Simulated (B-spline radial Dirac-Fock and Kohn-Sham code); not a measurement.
The K (1s) hole of bohrium ions: width and yield against charge

Method: a relativistic independent-particle model: LDA orbitals of the hole state, radiative multipoles to third order, Auger rates from the Coulomb interaction with a continuum orbital, Dirac-Fock energies. Computed with a radial atomic solver. Tabulated ground configurations, configuration averages; single configurations, so decays that open only by mixing (as 1s 2s² with 1s 2p² in Be-like ions) are missing and such tiny yields are far too low.

```
 ion      configuration  radiative (eV)  non-radiative (eV)  yield
  Bh  [Rn] 5f14 6d5 7s2             165                2.90  0.983
 Bh⁺  [Rn] 5f14 6d4 7s2             165                2.90  0.983
Bh²⁺  [Rn] 5f14 6d4 7s1             165                2.90  0.983
Bh³⁺      [Rn] 5f14 6d4             165                2.90  0.983
Bh⁴⁺      [Rn] 5f14 6d3             165                2.90  0.983
Bh⁵⁺      [Rn] 5f14 6d2             165                2.90  0.983
Bh⁶⁺      [Rn] 5f14 6d1             165                2.90  0.983
Bh⁷⁺          [Rn] 5f14             165                2.90  0.983
```
